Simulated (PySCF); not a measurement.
C4H3FSe2.
SMILES: `FC1=C[Se]C=C[Se]1`

Vertical excitations from PySCF (density fitting, frozen core in the response, grid level 2 and gas phase unless stated; continuum runs use non-equilibrium linear response for the excitations) on a GFN2-xTB geometry. Reference run:

| settings | S1, eV (f) | S2, eV (f) | S3, eV (f) | S4, eV (f) | S5, eV (f) | S6, eV (f) | T1, eV (Tamm–Dancoff) | mean α (au) |
| --- | --- | --- | --- | --- | --- | --- | --- | --- |
| PBE0/def2-SVPD, full TDDFT, 6 singlets | 3.67 (0.002) | 4.30 (0.001) | 4.84 (0.087) | 5.01 (0.016) | 5.26 (0.008) | 5.30 (0.024) | 3.15 | 96.5 |

Problem. What do these settings give: OPBE/6-31G, start guess huckel, full TDDFT, 3 singlets?

Solution. 
```tsv
settings	S1, eV (f)	S2, eV (f)	S3, eV (f)	S4, eV (f)	S5, eV (f)	S6, eV (f)	T1, eV (Tamm–Dancoff)	mean α (au)
OPBE/6-31G, start guess huckel, full TDDFT, 3 singlets	3.52 (0.002)	4.25 (0.001)	4.72 (0.061)	–	–	–	3.14	77.2
```

S1 moves by -0.15 eV; functional and basis change together, so the shift can't be laid on one. States are counted by energy in each run and needn't keep their character from row to row.

Problem. Give the leading configurations of S1 (H = HOMO, L = LUMO) and the HOMO–LUMO gap of each run.

Solution. 
| settings | S1 configurations (weight) | S1 (eV) | orbital gap (eV) | S1 − gap (eV) |
| --- | --- | --- | --- | --- |
| PBE0/def2-SVPD, full TDDFT, 6 singlets | H→L 0.98 | 3.67 | 4.99 | -1.32 |
| OPBE/6-31G, start guess huckel, full TDDFT, 3 singlets | H→L 0.98 | 3.52 | 3.39 | +0.13 |

 The PBE0/def2-SVPD calculation is non-relativistic and has no spin–orbit coupling, an omission that weighs most on selenium.

One conformer stands for the species.

Wall-clock times with 10 atoms in the input: TDDFT OPBE/6-31G, 13 s; TDDFT PBE0/def2-SVPD, 18 s. They ran on one thread of AMD EPYC 9R45. This isn't a like-for-like benchmark. The hosts were shared with other jobs, which can slow a run.
